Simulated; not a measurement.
Sn II, 49 electrons, occupied as [Kr] 4d9.5 5s2 5p1 4f0.5 (fractional occupations, a model configuration). Calculated with a radial shooting solver on a logarithmic mesh with Libxc functionals: scalar-relativistic Kohn-Sham, RPBE, spin-polarised, spherical densities, point nucleus; open shells are filled with parallel spins first (spin-orbit coupling, left out, can overturn this in heavy ions).

Normalised radial functions P(r) = r R(r), r in bohr:

r,5p up,5p down,6s up
0.001941,0.0010,0.0009,0.0136
0.002694,0.0017,0.0017,0.0178
0.00374,0.0030,0.0030,0.0227
0.005192,0.0054,0.0054,0.0284
0.007208,0.0095,0.0094,0.0343
0.01001,0.0165,0.0164,0.0392
0.01389,0.0280,0.0278,0.0411
0.01928,0.0458,0.0454,0.0370
0.02677,0.0708,0.0703,0.0232
0.03716,0.1012,0.1003,-0.0022
0.05158,0.1276,0.1265,-0.0358
0.07161,0.1300,0.1289,-0.0633
0.0994,0.0817,0.0810,-0.0605
0.138,-0.0285,-0.0283,-0.0097
0.1916,-0.1567,-0.1554,0.0677
0.2659,-0.1934,-0.1918,0.0986
0.3691,-0.0475,-0.0470,0.0196
0.5124,0.2052,0.2037,-0.1145
0.7114,0.3141,0.3111,-0.1400
0.9875,0.1000,0.0979,0.0210
1.371,-0.3119,-0.3107,0.2218
1.903,-0.6321,-0.6245,0.2396
2.642,-0.6655,-0.6556,-0.0036
3.667,-0.4350,-0.4461,-0.3414
5.091,-0.1776,-0.1869,-0.4928
7.067,-0.0386,-0.0439,-0.3623
9.81,-0.0042,-0.0041,-0.1641
13.62,-0.0001,-0.0001,-0.0301
18.91,0.0000,0.0000,-0.0020
26.24,0.0000,0.0000,0.0000

5p up: eigenvalue -13.642 eV, 3 radial nodes at r = 0.128, 0.394, 1.08 bohr, <r> = 2.70 bohr, 90 % of the charge inside 3.98 bohr. 5p down (empty): eigenvalue -12.618 eV, 3 radial nodes at r = 0.128, 0.394, 1.07 bohr, <r> = 2.74 bohr, 90 % of the charge inside 4.06 bohr. 6s up (empty): eigenvalue -5.826 eV, 5 radial nodes at r = 0.0363, 0.144, 0.387, 0.957, 2.63 bohr, <r> = 5.69 bohr, 90 % of the charge inside 8.33 bohr.

Time and hardware: the run behind this took 0.31 s of wall time on one thread (processor not recorded).
